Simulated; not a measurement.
Reactions of `[SiH3]C[Se][SiH3]`.

Program: an electronic-structure code. Geometries: PBE0-D4/def2-TZVP. ΔE: electronic, gas phase. CBS: MP2 limit from def2 TZ/QZ plus the TZ coupled-cluster correction, frozen cores. This one scheme is used for every species. DFT in def2-TZVPP. B3LYP here is the variant with VWN-RPA as its local correlation; programs differ in this. For Ge, Sc, Se outer-core shells are correlated without core-valence functions, which leaves a few kJ/mol of doubt a bond. Scalar relativity is left out up to krypton. One conformer a species, not always the lowest.

```tsv
reaction	PBE-D4 (kcal/mol)	B3LYP-D4 (kcal/mol)	MP2/CBS(def2) (kcal/mol)	B2PLYP (kcal/mol)
`[SiH3]C[Se][SiH3]` + `FCS` → `FCS[SiH3]` + `C[Se][SiH3]`	-13.7	-13.4	-13.7	-14.0
`[SiH3]C[Se][SiH3]` + GeH₄ → `[SiH3][Se][GeH3]` + `C[SiH3]`	-26.5	-26.7	-27.7	-27.7
`[SiH3]C[Se][SiH3]` + `C[SiH2]O` → `C[SiH2]O[SiH3]` + `[SiH3]C[SeH]`	-7.6	-12.0	-10.5	-12.9
`[SiH3]C[Se][SiH3]` + `CC(N)O` → `CC(O)N[SiH3]` + `C[Se][SiH3]`	-10.1	-12.1	-11.5	-12.5
`[SiH3]C[Se][SiH3]` + H₂ → `[SiH3][SeH]` + `C[SiH3]`	-15.8	-16.8	-14.5	-19.0
`[SiH3]C[Se][SiH3]` → `[SiH3]C[SiH2][SeH]`	-13.8	-13.6	-14.3	-13.7
`[SiH3]C[Se][SiH3]` + `[NH2][Sc]([OH])[O][SiH3]` → `[NH2][Sc]([O][SiH3])[O][SiH3]` + `[SiH3]C[SeH]`	-9.0	-12.8	-11.8	-14.1
`[SiH3]C[Se][SiH3]` + `[OH][GeH2][OH]` → `[OH][GeH2][O][SiH3]` + `[SiH3]C[SeH]`	-7.1	-11.3	-10.1	-12.4
`[SiH3]C[Se][SiH3]` + H₂ → `[SiH3]C[SeH]` + SiH₄	10.0	8.6	11.9	6.9
`[SiH3]C[Se][SiH3]` + `O[SiH3]` → `O[SiH2][Se][SiH3]` + `C[SiH3]`	-31.2	-30.1	-31.6	-30.6
```

Problem. Give the CCSD(T)/CBS values in the same order. (Estimate.)

Solution. Computed: -13.2, -26.9, -11.2, -11.2, -16.4, -14.2, -12.8, -10.8, 9.4, -30.8 kcal/mol.

Largest T1 diagnostic: 0.015, for `[NH2][Sc]([OH])[O][SiH3]`.

Wall times of runs on species here (2 to 14 atoms): PBE-D4/def2-TZVPP single point (22 runs), 0.1 to 9.5 s each on 2 to 4 threads, plus one NVIDIA H100 GPU for 2 of the runs; PBE0-D4/def2-TZVP vibrational analysis (18 runs), 0.15 s to 6.1 min each on 2 to 4 threads, plus one NVIDIA H100 GPU for 2 of the runs. They ran on various AMD EPYC, Arm Neoverse and Intel Xeon processors (where recorded). Some hosts and some GPUs were shared, and the program was a development build.
